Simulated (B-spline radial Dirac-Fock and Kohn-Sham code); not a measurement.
## Ionisation of each subshell: Pu⁵⁴⁺

System: the Pu⁵⁴⁺ ion in the configuration [Kr] 4d4; nuclear rms radius 5.8948 fm (A = 244).

These are calculated numbers from a radial B-spline solver; the model is Dirac-Fock energy differences between relaxed states, corrected for Breit and QED terms. Electron correlation is not included. Energies are counted from the vacuum level.

All terms are in eV, carry their sign (relaxation lowers the binding energy) and add up to the binding energy; ⟨r⟩ is the mean radius of the orbital in the initial state.

| subshell | −ε (Koopmans) | relaxation | Breit | QED | binding energy | ⟨r⟩ (bohr) |
| --- | --- | --- | --- | --- | --- | --- |
| K | 125587.5 | -69.99 | -520.19 | -276.74 | 124720.6 | 0.013 |
| L1 | 26185.0 | -28.70 | -66.73 | -46.50 | 26043.1 | 0.055 |
| L2 | 25347.6 | -34.32 | -108.83 | -4.14 | 25200.3 | 0.044 |
| L3 | 21077.8 | -28.24 | -57.85 | -6.20 | 20985.5 | 0.055 |
| M1 | 8802.5 | -7.58 | -14.57 | -11.21 | 8769.1 | 0.141 |
| M2 | 8429.7 | -8.67 | -23.55 | -1.36 | 8396.1 | 0.132 |
| M3 | 7402.5 | -6.87 | -12.14 | -1.76 | 7381.7 | 0.150 |
| M4 | 6828.7 | -9.13 | -10.60 | 0.73 | 6809.7 | 0.129 |
| M5 | 6623.2 | -8.42 | -7.26 | 0.23 | ? | 0.134 |
| N1 | 4053.7 | -1.18 | -4.69 | -3.61 | 4044.2 | 0.286 |
| N2 | 3877.7 | -1.33 | -7.38 | -0.42 | 3868.6 | 0.281 |
| N3 | 3543.4 | -1.05 | -3.75 | -0.58 | 3538.1 | 0.307 |
| N4,5 | 3254.3 | -1.15 | -2.44 | 0.12 | 3250.9 | 0.302 |

Problem. Which binding energy belongs in the row of M5?

Solution. 6607.8 eV, the sum of the terms in that row (to rounding).

For the deepest level, K (1s), the Breit terms make up -0.417 % of the binding energy, QED -0.222 % and orbital relaxation -0.056 %.

Going to the tabulated ground configuration of the next ion removes an electron from N4,5 (4d), computed at 3250.9 eV. NIST lists 3290 ± 5 eV as the ionisation energy of this species (theoretical), +39.15 eV from the computed value. Where a p, d or f shell is open in either ion the computed value averages over both j values and all terms, while the table refers to the lowest levels; that difference holds spin-orbit splitting (largest in heavy or highly charged ions), term energies where several electrons share open shells, and correlation, and it can reach 10 % or more.
